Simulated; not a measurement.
The actinium ion Ac2+, 87 electrons, occupied as [Rn] 7f1 (not the ground configuration).

Method: non-relativistic Kohn-Sham, PBEsol, spin-polarised, spherical densities, point nucleus; open shells are filled with parallel spins first (spin-orbit coupling, left out, can overturn this in heavy ions); relativity is left out, which matters for an element this heavy; computed with a radial shooting solver on a logarithmic mesh with Libxc functionals.

Energy parts (eV):
part                       energy
total                  -645455.54
kinetic                 645309.22
electron-nucleus      -1530172.43
Hartree                 250477.49
exchange-correlation    -11069.82

Orbitals (lengths in bohr, moments of r in powers of bohr; <r^-3> diverges for s and p1/2):
| orbital | occ. | eigenvalue (eV) | <r^-3> | <1/r> | <r> |
|---|---|---|---|---|---|
| 1s down | 1 | -93742.38 | - | 88.43 | 0.01700 |
| 1s up | 1 | -93742.38 | - | 88.43 | 0.01700 |
| 2s up | 1 | -16148.21 | - | 20.93 | 0.07124 |
| 2s down | 1 | -16148.21 | - | 20.93 | 0.07124 |
| 2p down | 3 | -15604.91 | 25350 | 20.98 | 0.06009 |
| 2p up | 3 | -15604.91 | 25350 | 20.98 | 0.06009 |
| 3s up | 1 | -4027.674 | - | 8.213 | 0.1779 |
| 3s down | 1 | -4027.671 | - | 8.213 | 0.1779 |
| 3p up | 3 | -3763.865 | 5690 | 8.176 | 0.1688 |
| 3p down | 3 | -3763.862 | 5690 | 8.176 | 0.1688 |
| 3d up | 5 | -3270.704 | 1031 | 8.123 | 0.1465 |
| 3d down | 5 | -3270.702 | 1031 | 8.123 | 0.1465 |
| 4s up | 1 | -1002.624 | - | 3.688 | 0.3824 |
| 4s down | 1 | -1002.623 | - | 3.688 | 0.3824 |
| 4p up | 3 | -882.6375 | 1439 | 3.610 | 0.3826 |
| 4p down | 3 | -882.6364 | 1439 | 3.610 | 0.3826 |
| 4d up | 5 | -659.4113 | 237.5 | 3.453 | 0.3806 |
| 4d down | 5 | -659.4099 | 237.5 | 3.453 | 0.3806 |
| 4f up | 7 | -351.8491 | 59.29 | 3.199 | 0.3719 |
| 4f down | 7 | -351.8468 | 59.29 | 3.199 | 0.3719 |
| 5s up | 1 | -227.8799 | - | 1.681 | 0.8023 |
| 5s down | 1 | -227.8690 | - | 1.681 | 0.8023 |
| 5p up | 3 | -182.9529 | 325.7 | 1.589 | 0.8411 |
| 5p down | 3 | -182.9413 | 325.7 | 1.589 | 0.8411 |
| 5d up | 5 | -105.4992 | 43.46 | 1.381 | 0.9509 |
| 5d down | 5 | -105.4872 | 43.46 | 1.381 | 0.9509 |
| 6s up | 1 | -49.8699 | - | 0.7239 | 1.778 |
| 6s down | 1 | -49.8534 | - | 0.7243 | 1.777 |
| 6p up | 3 | -37.3020 | 54.98 | 0.6454 | 1.980 |
| 6p down | 3 | -37.2692 | 55.14 | 0.6462 | 1.977 |
| 7f up | 1 | -4.3391 | 0.1582 | 0.1356 | 10.19 |

The highest occupied level is 7f up at -4.339 eV. Spin moment in Bohr magnetons: 1. The spin density at the nucleus is -0.10091 e/bohr^3 (1s 0.00065, 2s -0.00135, 3s -0.00351, 4s 0.00140, 5s -0.01500, 6s -0.08310). The density falls to 0.001 e/bohr^3 at r = 3.93 bohr. Virial ratio -V/T = 2.00023.

Run time: the calculation behind this took 0.3 s (wall time) on one thread (processor not recorded).
